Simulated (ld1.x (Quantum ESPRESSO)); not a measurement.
## fermium (Fm): TM semilocal pseudisation with PBE, scalar-relativistic reference atom.

ld1.x (Quantum ESPRESSO) 7.5 was run on this input:

```
&input
   title='Fm', zed=100., rel=1, dft='PBE', iswitch=3,
   config='[Rn] 5f11 6d1 6f-2 7s1 7p0',
   nld=4, rlderiv=3.40, eminld=-7.0, emaxld=5.0, deld=0.02
 /
 &inputp
   pseudotype=1, tm=.true., lloc=3,
   nlcc=.true., new_core_ps=.true., rcore=1.00,
   file_pseudopw='Fm.pp', file_wfcaegen='ae.wfc', file_wfcncgen='nc.wfc'
 /
4
6S  1  0   2.00   0.00  1.15  1.15  0.0
6P  2  1   6.00   0.00  1.65  1.65  0.0
6D  3  2   1.00   0.00  3.15  3.15  0.0
6F  4  3  -2.00   0.40  2.75  2.75  0.0
 &test
   configts(1)='6s2 6p6 6d1 7s1 7p0'
 /
```

Command:

```bash
ld1.x < Fm.in > Fm.out
```

Resulting log (shortened: banner, matrices, multipoles, cross overlaps and the repeated all-electron block are left out):

```
Program LD1 v.7.5
     --------------------------- All-electron run ----------------------------

     Fm
     scalar relativistic calculation

     atomic number is100.00
     dft =PBE   lsd =0 sic =0 latt =0  beta=0.20 tr2=1.0E-14
     Exchange-correlation= PBE
                           (   1   4   3   4   0   0   0)
     mesh =1297 r(mesh) =  98.97129 a.u. xmin = -7.00 dx = 0.01250
     1 Ry =  13.60569312 eV, c = 137.03599908

     n l     nl                  e(Ry)          e(Ha)          e(eV)
     1 0     1S 1( 2.00)    -10510.7601     -5255.3800   -143006.1764
     2 0     2S 1( 2.00)     -2031.5963     -1015.7982    -27641.2762
     2 1     2P 1( 6.00)     -1628.4482      -814.2241    -22156.1663
     3 0     3S 1( 2.00)      -526.7956      -263.3978     -7167.4199
     3 1     3P 1( 6.00)      -417.1560      -208.5780     -5675.6967
     4 0     4S 1( 2.00)      -141.1051       -70.5525     -1919.8325
     4 1     4P 1( 6.00)      -105.4778       -52.7389     -1435.0983
     3 2     3D 1(10.00)      -335.0625      -167.5312     -4558.7570
     5 0     5S 1( 2.00)       -33.0725       -16.5363      -449.9744
     5 1     5P 1( 6.00)       -21.6617       -10.8309      -294.7229
     4 2     4D 1(10.00)       -74.1987       -37.0993     -1009.5243
     6 0     6S 1( 2.00)        -5.2205        -2.6102       -71.0283
     5 2     5D 1(10.00)       -10.9444        -5.4722      -148.9062
     4 3     4F 1(14.00)       -42.5672       -21.2836      -579.1557
     6 1     6P 1( 6.00)        -2.5644        -1.2822       -34.8899
     5 3     5F 1(11.00)        -1.2071        -0.6035       -16.4228
     6 2     6D 1( 1.00)        -0.5577        -0.2788        -7.5873
     7 0     7S 1( 1.00)        -0.7706        -0.3853       -10.4844
     7 1     7P 1( 0.00)        -0.4116        -0.2058        -5.5998

     final scf error:  7.8E-15 reached in  36 iterations

     Etot =  -69466.270051 Ry,  -34733.135026 Ha, -945136.752718 eV

     Ekin =   85379.700307 Ry,   42689.850154 Ha, 1161650.001315 eV
     Encl = -179190.257713 Ry,  -89595.128856 Ha,-2438007.657067 eV
     Eh   =   25445.172068 Ry,   12722.586034 Ha,  346199.202624 eV
     Exc  =   -1100.884715 Ry,    -550.442357 Ha,  -14978.299591 eV

     normalization and overlap integrals

     s(1S/1S) =  1.000000  <r> =   0.0120  <r2> =    0.0002  r(max) =   0.0069
     s(2S/2S) =  1.000000  <r> =   0.0502  <r2> =    0.0030  r(max) =   0.0421
     s(2P/2P) =  1.000000  <r> =   0.0481  <r2> =    0.0028  r(max) =   0.0372
     s(3S/3S) =  1.000000  <r> =   0.1299  <r2> =    0.0194  r(max) =   0.1203
     s(3P/3P) =  1.000000  <r> =   0.1364  <r2> =    0.0216  r(max) =   0.1249
     s(4S/4S) =  1.000000  <r> =   0.2790  <r2> =    0.0878  r(max) =   0.2678
     s(4P/4P) =  1.000000  <r> =   0.3047  <r2> =    0.1054  r(max) =   0.2886
     s(3D/3D) =  1.000000  <r> =   0.1247  <r2> =    0.0181  r(max) =   0.1023
     s(5S/5S) =  1.000000  <r> =   0.5659  <r2> =    0.3579  r(max) =   0.5392
     s(5P/5P) =  1.000000  <r> =   0.6429  <r2> =    0.4637  r(max) =   0.6110
     s(4D/4D) =  1.000000  <r> =   0.3149  <r2> =    0.1139  r(max) =   0.2922
     s(6S/6S) =  1.000000  <r> =   1.2393  <r2> =    1.7166  r(max) =   1.1273
     s(5D/5D) =  1.000000  <r> =   0.7417  <r2> =    0.6245  r(max) =   0.6753
     s(4F/4F) =  1.000000  <r> =   0.3047  <r2> =    0.1078  r(max) =   0.2484
     s(6P/6P) =  1.000000  <r> =   1.5735  <r2> =    2.7924  r(max) =   1.3769
     s(5F/5F) =  1.000000  <r> =   1.0744  <r2> =    1.4126  r(max) =   0.8145
     s(6D/6D) =  1.000000  <r> =   2.7669  <r2> =    9.0777  r(max) =   2.0799
     s(7S/7S) =  1.000000  <r> =   3.3542  <r2> =   12.6394  r(max) =   2.9149
     s(7P/7P) =  1.000000  <r> =   4.7166  <r2> =   25.0059  r(max) =   4.0850

     ------------------------ End of All-electron run ------------------------

     --------------------- Generating NC pseudopotential ---------------------

      Generating local pot.: lloc=3, matching radius rcloc =   2.7500

      Computing core charge for nlcc:

       r > 1.01 : true rho core
      Core charge pseudized with two Bessel functions
      Integrated core pseudo-charge :  39.61

      Wfc   6S  rcut= 1.156  Using Troullier-Martins method

      Wfc   6P  rcut= 1.640  Using Troullier-Martins method

      Wfc   6D  rcut= 3.142  Using Troullier-Martins method

     ------------------- End of pseudopotential generation -------------------

     Computing logarithmic derivative in   3.40791

       Warning: n=3, l=1 expected 1 nodes, found 0
       Setting wfc to zero for this iteration
       (This warning will only be printed once per wavefunction)

     Computing logarithmic derivative in   3.40791
     Computing the partial wave expansion
     R is outside the sphere for l=    0 j= 0.00
     R is outside the sphere for l=    1 j= 0.00
     R is outside the sphere for l=    2 j= 0.00
       no projector for channel:   3

     ---------------------- Testing the pseudopotential ----------------------

     Fm
     scalar relativistic calculation

     atomic number is100.00   valence charge is 11.00
     dft =PBE   lsd =0 sic =0 latt =0  beta=0.20 tr2=1.0E-14
     mesh =1297 r(mesh) =  98.97129 xmin = -7.00 dx = 0.01250

     n l     nl             e AE (Ry)        e PS (Ry)    De AE-PS (Ry)
     1 0     6S   1( 2.00)       -5.22048       -5.22056        0.00008
     2 1     6P   1( 6.00)       -2.56436       -2.56438        0.00002
     3 2     6D   1( 1.00)       -0.55765       -0.55765        0.00000
     2 0     7S   1( 1.00)       -0.77059       -0.77890        0.00832  !
     3 1     7P   1( 0.00)       -0.41158       -0.41158        0.00000

     eps = 4.1E-15  iter =  9

     Etot =  -69466.270051 Ry,  -34733.135026 Ha, -945136.752718 eV
     Etotps =  -198.234981 Ry,     -99.117491 Ha,   -2697.124318 eV

     Ekin =      20.964292 Ry,      10.482146 Ha,     285.233718 eV
     Encl =    -143.857976 Ry,     -71.928988 Ha,   -1957.287473 eV
     Ehrt =      51.409607 Ry,      25.704803 Ha,     699.463330 eV
     Ecxc =    -135.612001 Ry,     -67.806000 Ha,   -1845.095268 eV
     (Ecc =    -120.991446 Ry,     -60.495723 Ha,   -1646.172479 eV)
     Epseu=       8.861098 Ry,       4.430549 Ha,     120.561374 eV

     ---------------------- End of pseudopotential test ----------------------
```

ld1.x takes every shell without a wave as core, so the model core holds the 7s electrons as well and exchange and correlation see them twice. This cancels in the reference configuration, but the file is broken for other ones, and its errors say nothing about a proper core correction.

Generation and configuration tests took about 3 s on one core of a shared server CPU.

Transferability test of the new file with ld1.x, input:

```
&input
   title='Fm', zed=100., rel=1, dft='PBE', iswitch=2,
   config='[Rn] 5f11 6d1 6f-2 7s1 7p0'
 /
 &test
   file_pseudo='Fm.pp', nconf=8,
   configts(1)='6s2 6p6 6d1 7s1 7p0',
   configts(2)='6s2 6p6 6d1 7s2 7p0',
   configts(3)='6s2 6p6 6d1 7s0 7p0',
   configts(4)='6s2 6p6 6d0 7s0 7p0',
   configts(5)='6s2 6p6 6d0 7s2 7p1',
   configts(6)='6s2 6p6 6d1.5 7s1.5 7p0',
   configts(7)='6s2 6p5 6d1 7s2 7p0',
   configts(8)='6s2 6p6 6d1 7s0 7p1'
 /
```

```bash
ld1.x < Fm.test.in > Fm.test.out
```

Pseudopotential blocks of its output, shortened (energy terms left out; the distinct warnings before each block abridged to one line each):

```
     Warning: n=3, l=1 expected 1 nodes, found 0
     ---------------------- Testing the pseudopotential ----------------------

     n l     nl             e AE (Ry)        e PS (Ry)    De AE-PS (Ry)
     1 0     6S   1( 2.00)       -5.22048       -5.22056        0.00008
     2 1     6P   1( 6.00)       -2.56436       -2.56438        0.00002
     3 2     6D   1( 1.00)       -0.55765       -0.55765        0.00000
     2 0     7S   1( 1.00)       -0.77059       -0.77890        0.00832  !
     3 1     7P   1( 0.00)       -0.41158       -0.41158        0.00000

     eps = 4.9E-15  iter = 12

     Etot =  -69466.270051 Ry,  -34733.135026 Ha, -945136.752718 eV
     Etotps =  -198.234980 Ry,     -99.117490 Ha,   -2697.124310 eV

     ---------------------- End of pseudopotential test ----------------------

          ---------------------- Testing the pseudopotential ----------------------

     n l     nl             e AE (Ry)        e PS (Ry)    De AE-PS (Ry)
     1 0     6S   1( 2.00)       -4.72808       -4.71366       -0.01442  !
     2 1     6P   1( 6.00)       -2.07258       -2.06104       -0.01153  !
     3 2     6D   1( 1.00)       -0.11779       -0.10780       -0.00999  !
     2 0     7S   1( 2.00)       -0.35836       -0.35374       -0.00462
     3 1     7P   1( 0.00)       -0.08101       -0.08101        0.00000

     eps = 2.7E-15  iter = 17

     Etot =  -69466.828883 Ry,  -34733.414442 Ha, -945144.356015 eV
     Etotps =  -198.795309 Ry,     -99.397655 Ha,   -2704.747973 eV
     dEtot_ae =      -0.558832 Ry
     dEtot_ps =      -0.560329 Ry,   Delta E=       0.001497 Ry

     ---------------------- End of pseudopotential test ----------------------

          ---------------------- Testing the pseudopotential ----------------------

     n l     nl             e AE (Ry)        e PS (Ry)    De AE-PS (Ry)
     1 0     6S   1( 2.00)       -5.79978       -5.82334        0.02356  !
     2 1     6P   1( 6.00)       -3.13918       -3.15795        0.01876  !
     3 2     6D   1( 1.00)       -1.07128       -1.08544        0.01415  !
     2 0     7S   1( 0.00)       -1.23703       -1.26117        0.02414  !
     3 1     7P   1( 0.00)       -0.79837       -0.79837        0.00000

     eps = 2.4E-15  iter =  8

     Etot =  -69465.271014 Ry,  -34732.635507 Ha, -945123.160123 eV
     Etotps =  -197.218862 Ry,     -98.609431 Ha,   -2683.299319 eV
     dEtot_ae =       0.999037 Ry
     dEtot_ps =       1.016118 Ry,   Delta E=      -0.017081 Ry

     ---------------------- End of pseudopotential test ----------------------

          ---------------------- Testing the pseudopotential ----------------------

     n l     nl             e AE (Ry)        e PS (Ry)    De AE-PS (Ry)
     1 0     6S   1( 2.00)       -6.58182       -6.64152        0.05970  !
     2 1     6P   1( 6.00)       -3.90001       -3.94750        0.04749  !
     3 2     6D   1( 0.00)       -1.72905       -1.76361        0.03456  !
     2 0     7S   1( 0.00)       -1.80703       -1.85493        0.04790  !
     3 1     7P   1( 0.00)       -1.26005       -1.26005        0.00000

     eps = 1.8E-15  iter =  9

     Etot =  -69463.877541 Ry,  -34731.938770 Ha, -945104.200955 eV
     Etotps =  -195.801651 Ry,     -97.900826 Ha,   -2664.017180 eV
     dEtot_ae =       2.392510 Ry
     dEtot_ps =       2.433329 Ry,   Delta E=      -0.040819 Ry

     ---------------------- End of pseudopotential test ----------------------

          BEWARE! Errors in PS-KS equations
     Warning: n=2, l=0 expected 1 nodes, found 0
     ---------------------- Testing the pseudopotential ----------------------

     n l     nl             e AE (Ry)        e PS (Ry)    De AE-PS (Ry)
     1 0     6S   1( 2.00)       -4.93069       -6.64152        1.71083  !
     2 1     6P   1( 6.00)       -2.26609       -3.94750        1.68142  !
     3 2     6D   1( 0.00)       -0.24614       -0.29253        0.04639  !
     2 0     7S   1( 2.00)       -0.46061       -0.01375       -0.44686  !
     3 1     7P   1( 1.00)       -0.14123       -0.14123        0.00000

     eps = 1.6E-15  iter = 30

     Etot =  -69466.759457 Ry,  -34733.379728 Ha, -945143.411416 eV
     Etotps =  -195.970368 Ry,     -97.985184 Ha,   -2666.312686 eV
     dEtot_ae =      -0.489405 Ry
     dEtot_ps =       2.264613 Ry,   Delta E=      -2.754018 Ry

     ---------------------- End of pseudopotential test ----------------------

          ---------------------- Testing the pseudopotential ----------------------

     n l     nl             e AE (Ry)        e PS (Ry)    De AE-PS (Ry)
     1 0     6S   1( 2.00)       -4.70532       -4.69174       -0.01358  !
     2 1     6P   1( 6.00)       -2.05252       -2.04167       -0.01084  !
     3 2     6D   1( 1.50)       -0.10947       -0.10075       -0.00872  !
     2 0     7S   1( 1.50)       -0.35275       -0.34966       -0.00309
     3 1     7P   1( 0.00)       -0.08158       -0.08158        0.00000

     eps = 9.8E-15  iter = 21

     Etot =  -69466.708067 Ry,  -34733.354033 Ha, -945142.712224 eV
     Etotps =  -198.671568 Ry,     -99.335784 Ha,   -2703.064383 eV
     dEtot_ae =      -0.438016 Ry
     dEtot_ps =      -0.436587 Ry,   Delta E=      -0.001428 Ry

     ---------------------- End of pseudopotential test ----------------------

          ---------------------- Testing the pseudopotential ----------------------

     n l     nl             e AE (Ry)        e PS (Ry)    De AE-PS (Ry)
     1 0     6S   1( 2.00)       -5.52104       -5.56482        0.04378  !
     2 1     6P   1( 5.00)       -2.82128       -2.84843        0.02715  !
     3 2     6D   1( 1.00)       -0.70261       -0.70680        0.00419
     2 0     7S   1( 2.00)       -0.86604       -0.87398        0.00794  !
     3 1     7P   1( 0.00)       -0.45892       -0.45892        0.00000

     eps = 9.6E-15  iter = 11

     Etot =  -69464.399397 Ry,  -34732.199699 Ha, -945111.301175 eV
     Etotps =  -196.354640 Ry,     -98.177320 Ha,   -2671.540971 eV
     dEtot_ae =       1.870654 Ry
     dEtot_ps =       1.880341 Ry,   Delta E=      -0.009687 Ry

     ---------------------- End of pseudopotential test ----------------------

          BEWARE! Errors in PS-KS equations
     ---------------------- Testing the pseudopotential ----------------------

     n l     nl             e AE (Ry)        e PS (Ry)    De AE-PS (Ry)
     1 0     6S   1( 2.00)       -5.34815       -5.82334        0.47519  !
     2 1     6P   1( 6.00)       -2.68913       -3.15795        0.46882  !
     3 2     6D   1( 1.00)       -0.65140       -1.08544        0.43404  !
     2 0     7S   1( 0.00)       -0.84603       -0.52433       -0.32170  !
     3 1     7P   1( 1.00)       -0.47363       -0.47363        0.00000

     eps = 5.8E-15  iter = 22

     Etot =  -69465.904292 Ry,  -34732.952146 Ha, -945131.776307 eV
     Etotps =  -197.692493 Ry,     -98.846247 Ha,   -2689.743398 eV
     dEtot_ae =       0.365759 Ry
     dEtot_ps =       0.542487 Ry,   Delta E=      -0.176728 Ry

     ---------------------- End of pseudopotential test ----------------------
```
